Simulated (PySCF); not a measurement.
Isomers of C5H6N2O2, one GFN2-xTB conformer each. Single-point energies are computed at PBE0/pcSseg-1 (PySCF, gas phase, no added dispersion term), electronic only.

Question: Rank them by PBE0/pcSseg-1 energy, lowest first (kcal/mol).
A. `[CH3:1][c:2]1[cH:3][nH:4][c:5]([C:6](=[O:7])[OH:8])[n:9]1` with N4–C5–C6–O7 0°, C5–C6–O8–H 180°
B. `[O:1]=[CH:2][O:3][CH2:4][n:5]1[cH:6][cH:7][cH:8][n:9]1` with O1–C2–O3–C4 -1°, C2–O3–C4–N5 -87°, O3–C4–N5–C6 81°
C. `[CH3:1][C:2](=[O:3])[c:4]1[n:5][n:6][c:7]([CH3:8])[o:9]1` with C1–C2–C4–N5 0°
D. `[CH3:1][O:2][C:3](=[O:4])[c:5]1[cH:6][cH:7][nH:8][n:9]1` with C1–O2–C3–O4 0°, O2–C3–C5–C6 180°

Answer: A (0.0), D (26.3), B (32.9), C (37.1).

As drawn, the lowest has an O–H bond, an N–H bond and a C(=O)–O unit, which the highest lacks; the highest has an N–N linkage, which the lowest lacks. GFN2-xTB itself gives, in the same order: 0.0, 20.8, 22.8, 24.3. Both levels put the same isomer lowest; measured from each level's own lowest isomer, the values differ by up to 12.8 kcal/mol (CC(=O)c1nnc(C)o1: 24.3 against 37.1).

Q: Which frontier levels, dipoles and rotational constants go with these structures?

A: 
```json
{"SMILES": "Cc1c[nH]c(C(=O)O)n1", "HOMO (eV, PBE0/pcSseg-1)": "-6.89", "LUMO (eV)": "-1.16", "dipole (D)": "2.26", "A, B, C (MHz)": "4214, 1101, 877.6"}
{"SMILES": "COC(=O)c1cc[nH]n1", "HOMO (eV, PBE0/pcSseg-1)": "-7.63", "LUMO (eV)": "-0.73", "dipole (D)": "3.06", "A, B, C (MHz)": "4709, 1072, 877.8"}
{"SMILES": "O=COCn1cccn1", "HOMO (eV, PBE0/pcSseg-1)": "-7.41", "LUMO (eV)": "-0.29", "dipole (D)": "0.59", "A, B, C (MHz)": "4111, 1147, 974.6"}
{"SMILES": "CC(=O)c1nnc(C)o1", "HOMO (eV, PBE0/pcSseg-1)": "-7.95", "LUMO (eV)": "-2.17", "dipole (D)": "1.76", "A, B, C (MHz)": "4370, 1113, 897.1"}
```

Timing: 4 timed runs behind this (PBE0/pcSseg-1 NMR shielding; inputs of 15 atoms) needed 23 to 34 s of wall time each, on one thread of Arm Neoverse V1 (where recorded). Some hosts were shared with other jobs, which can slow a run.
